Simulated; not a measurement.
One change: `O[SiH]1C=C1[SeH]` becomes `O[SiH]1C=C1[SiH3]`.

PBE0-D4/def2-TZVP geometries, multiplicity 1. Each molecule was computed in one conformer, which needn't be the lowest.

Scalar relativity is left out up to krypton. Spin–orbit coupling is left out; it splits and shifts lone-pair levels of the heavy atoms by tenths of an eV.

```
                                        property  `O[SiH]1C=C1[SeH]`
               LUMO energy (PBE/def2-TZVPP) / eV               -1.22
               HOMO energy (PBE/def2-TZVPP) / eV               -5.65
              HOMO energy (PBE0/def2-TZVPP) / eV               -6.68
             LUMO energy (B3LYP/def2-TZVPP) / eV               -0.46
              LUMO energy (PBE0/def2-TZVPP) / eV               -0.26
size of the dipole moment (B3LYP/def2-TZVPP) / D                1.92
```

(1) What does the change do to each property? (Best estimate.)

Results:

(1) The program gave:
```json
{"property": "LUMO energy (PBE/def2-TZVPP) / eV", "`O[SiH]1C=C1[SiH3]`": "-1.91", "shift": "-0.69"}
{"property": "HOMO energy (PBE/def2-TZVPP) / eV", "`O[SiH]1C=C1[SiH3]`": "-5.84", "shift": "-0.19"}
{"property": "HOMO energy (PBE0/def2-TZVPP) / eV", "`O[SiH]1C=C1[SiH3]`": "-7.03", "shift": "-0.35"}
{"property": "LUMO energy (B3LYP/def2-TZVPP) / eV", "`O[SiH]1C=C1[SiH3]`": "-1.08", "shift": "-0.62"}
{"property": "LUMO energy (PBE0/def2-TZVPP) / eV", "`O[SiH]1C=C1[SiH3]`": "-0.89", "shift": "-0.63"}
{"property": "size of the dipole moment (B3LYP/def2-TZVPP) / D", "`O[SiH]1C=C1[SiH3]`": "1.18", "shift": "-0.74"}
```

With PBE0 the HOMO falls by 0.35 eV and the LUMO falls by 0.63 eV, so the gap narrows by about 0.28 eV. PBE moves the HOMO by -0.19 eV and ωB97M-V by -0.43 eV. Dipoles are sizes alone; their direction can turn.

Positive LUMOs are unbound, so they and the gaps depend on the basis.

B3LYP here is the variant with VWN-RPA as its local correlation; programs differ in this.

Wall times of runs on species here (9 to 11 atoms): PBE0-D4/def2-TZVPP single point (2 runs), 3.7 to 3.8 s each; B97M-V/def2-TZVPP single point, 12 s; wB97M-V/def2-TZVPP single point (2 runs), 14 s each; PBE0-D4/def2-TZVP relaxation (2 runs), 30 to 44 s each; PBE0-D4/def2-TZVP vibrational analysis, 2.9 min. They ran on 4 threads of Arm Neoverse V1. The hosts were shared, so the times are rough. The program was a development build.
